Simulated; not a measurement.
All-electron atom: Ba4+ in [Kr] 4d10 5s1.5 5p4 6s0.5 (fractional occupations, a model configuration). Method: scalar-relativistic Kohn-Sham, RPBE, spin-polarised, spherical densities, point nucleus; open shells are filled with parallel spins first (spin-orbit coupling, left out, can overturn this in heavy ions); computed with a radial shooting solver on a logarithmic mesh with Libxc functionals.

Normalised radial functions P(r) = r R(r), r in bohr:

```
   r/bohr * 4d down, o 5s up (the largest magnitude, 1.19, reaches the edge; | marks zero, & curves that meet)
 0.001201                             *o
  0.00188                             *o
 0.002919                             * o
 0.004568                             * o
 0.007093                             *  o
   0.0111                             *  o
  0.01724                             *  o
  0.02698                             |&
  0.04189                           o | *
  0.06557                        o    |     *
   0.1018                          o  |          *
   0.1594                             |    o          *
   0.2474                             |      o   *
   0.3873                    *   o    |
   0.6013  *               o          |
   0.9412      *                      |        o
    1.461                     *       |                     o
    2.287                            *|          o
    3.552                             * o
    5.559                             &
    8.631                             &
```

4d down: eigenvalue -132.19 eV, 1 radial node at r = 0.324 bohr, <r> = 0.794 bohr, 90 % of the charge inside 1.19 bohr. 5s up: eigenvalue -73.795 eV, 4 radial nodes at r = 0.0316, 0.125, 0.331, 0.795 bohr, <r> = 1.56 bohr, 90 % of the charge inside 2.22 bohr.

The calculation behind this took 0.32 s of wall time on one thread (processor not recorded).
